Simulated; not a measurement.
Reaction (cleavage of the Si–Si bond): `C[SiH](F)[SiH2]O` + HCl → `C[SiH](F)Cl` + silanol

Program: an electronic-structure code. Geometries: PBE0-D4/def2-TZVP. ΔE: electronic, gas phase. CBS: MP2 limit from def2 TZ/QZ plus the TZ coupled-cluster correction, frozen cores. This one scheme is used for every species. Functionals use def2-TZVPP. HSE06 is defined as in plane-wave codes. Each species was taken in one conformer, which may not be the lowest.

CCSD(T)/CBS gives -128.1 kJ/mol.

Q: Another level gave -126.5 kJ/mol. Which?
A. ωB97M-V/def2-TZVPP
B. r2SCAN-D4/def2-TZVPP
C. revPBE-D4/def2-TZVPP
D. HSE06/def2-TZVPP

A: B. r2SCAN-D4 -126.5, HSE06 -119.9, revPBE-D4 -110.2, ωB97M-V -132.9 kJ/mol.

Q: What do rigid-rotor, harmonic-oscillator terms from PBE0-D4/def2-TZVP frequencies (298.15 K, 1 bar) make of the CCSD(T)/CBS value? (An estimate is asked.)

A: Computed: ΔZPE = +5.3 kJ/mol, ΔH = -126.6 kJ/mol, ΔS = 6 J/(mol·K), ΔG = -128.5 kJ/mol. Modes under 50 cm⁻¹ make the entropy rough.

Largest T1 diagnostic among the species: 0.012.

From r2SCAN to r2SCAN0 (25 % exact exchange), in def2-TZVPP and without D4, ΔE moves by −3.4 kJ/mol. Leaving LDA and LC-ωPBE aside and taking each functional with its dispersion term where it has one, the values, not all of them listed here, spread over 23.2 kJ/mol, from ωB97M-V to PBE-D4. The D4 term adds +4.0 kJ/mol with B3LYP and +2.7 kJ/mol with PBE0; it sums over pairs of atoms, weighted by their polarisabilities, and B3LYP, whose exchange is more repulsive, gets the larger term.

CCSD(T)/CBS has its own doubt, a few kJ/mol and more with outer-core shells, so smaller differences from it don't rank the levels.

B3LYP here is the variant with VWN-RPA as its local correlation; programs differ in this.

Wall-clock times of runs on species here (2 to 12 atoms): revPBE-D4/def2-TZVPP single point (4 runs), 0.2 to 6 s each; PBE-D4/def2-TZVPP single point (4 runs), 0.25 to 7 s each; r2SCAN-D4/def2-TZVPP single point (4 runs), 0.6 to 12 s each; wB97M-V/def2-TZVPP single point (4 runs), 0.8 to 28 s each; PBE0-D4/def2-TZVP relaxation (4 runs), 0.65 to 82 s each; PBE0-D4/def2-TZVP vibrational analysis (4 runs), 1.5 s to 11 min each. They ran on 2 to 4 threads (processor not recorded). The program was a development build.
